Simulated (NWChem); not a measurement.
**C2H8BN (SMILES BN(C)C): the vertical ionisation energy from total energies**

C2H8BN: 12 atoms, total charge 0, spin state singlet. SMILES: `BN(C)C`. Geometry: relaxed at PBE0-D4/def2-TZVP.

Both states at this one shape; open shells run unrestricted unless said. 1 Eh = 27.2114 eV.

| level | program | singlet C2H8BN (Eh) | doublet C2H8BN+ (Eh) | HOMO of the first (eV) |
| --- | --- | --- | --- | --- |
| HF/3-21G | NWChem | -158.663047 | -158.355950 | -10.29 |
| B3LYP/6-31G* (spherical functions) | NWChem | -160.655050 | -160.308100 | -6.99 |

Work out the vertical ionisation energy at each level.


1. HF/3-21G: -158.355950 − (-158.663047) = 0.307097 Eh = 8.36 eV; −ε(HOMO) = 10.29 eV.
2. B3LYP/6-31G* (spherical functions): -160.308100 − (-160.655050) = 0.346950 Eh = 9.44 eV; −ε(HOMO) = 6.99 eV.

No measured value is set beside it here; the levels span 8.36 to 9.44 eV. In Hartree–Fock, −ε(HOMO) (Koopmans) exceeds the difference of totals by the orbital relaxation of the ion. Hartree–Fock favours the state with fewer electron pairs, since it lacks pair correlation.

Run times: 4 timed runs behind this (inputs of 12 atoms) took 3 to 62 s of wall time each, on one thread of Intel Xeon 6975P-C (Granite Rapids) or Intel Xeon Platinum 8488C (Sapphire Rapids). Launch command of the longest: `nwchem c2h8bn.nw > c2h8bn.out`. The hosts were shared with other jobs.
